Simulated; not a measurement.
In(NHMe2)Me3 (C₅H₁₆InN). Total charge 0; singlet. Geometry PBE-D4/def2-SVP.

Cartesian coordinates in Å:
```
In -0.526 0.416 0.972
N 0.789 -0.078 -1.047
C -0.068 -0.190 -2.231
C 1.650 -1.246 -0.837
H 1.376 0.763 -1.133
H -0.658 0.739 -2.353
H -0.780 -1.028 -2.088
H 0.509 -0.381 -3.166
H 2.294 -1.473 -1.719
H 2.294 -1.079 0.047
H 1.017 -2.133 -0.633
C -1.572 -1.523 1.058
H -2.329 -1.515 1.869
H -0.870 -2.357 1.264
H -2.106 -1.735 0.109
C -1.574 2.165 0.129
H -0.865 2.855 -0.374
H -2.077 2.740 0.934
H -2.350 1.860 -0.602
C 1.227 0.750 2.271
H 1.974 1.406 1.776
H 1.722 -0.205 2.540
H 0.924 1.249 3.214
```

In the def2 sets In takes a core potential; there is no spin–orbit coupling.

Problem. Estimate the orbital energies around the gap (eV) with HF/def2-TZVP, PBE-D4/def2-TZVP, r2SCANh-D4/def2-TZVP, PBE0-D4/def2-SVP, r2SCAN0-D4/def2-TZVP.

Solution. 
```csv
orbital,HF/def2-TZVP,PBE-D4/def2-TZVP,r2SCANh-D4/def2-TZVP,PBE0-D4/def2-SVP,r2SCAN0-D4/def2-TZVP
HOMO−5,-13.75,-8.65,-9.53,-10.01,-10.35
HOMO−4,-13.72,-8.60,-9.50,-9.97,-10.32
HOMO−3,-13.28,-8.58,-9.39,-9.92,-10.17
HOMO−2,-11.08,-6.45,-7.22,-7.71,-7.98
HOMO−1,-9.14,-5.32,-5.97,-6.37,-6.62
HOMO,-9.14,-5.32,-5.97,-6.37,-6.62
LUMO,2.34,-0.49,0.31,0.87,0.67
LUMO+1,2.57,-0.18,0.47,0.96,0.79
LUMO+2,2.80,0.20,1.03,1.68,1.29
LUMO+3,3.12,0.37,1.21,2.00,1.44
LUMO+4,4.47,0.93,1.81,2.33,2.21
LUMO+5,4.54,1.13,2.02,2.78,2.37
```

Timing: 5 timed runs behind this (inputs of 23 atoms) took 1.2 to 3.2 s of wall time each (median 2.3 s), on one NVIDIA H100 GPU, with 2 threads of AMD EPYC 7R13. Among them: PBE0-D4/def2-SVP single point, 1.2 s; r2SCAN0-D4/def2-TZVP single point, 2.3 s; r2SCANh-D4/def2-TZVP single point, 2.5 s; PBE-D4/def2-TZVP single point, 3.2 s. This isn't a like-for-like benchmark. The hosts and some GPUs were shared, so the times are rough. The program was a development build.
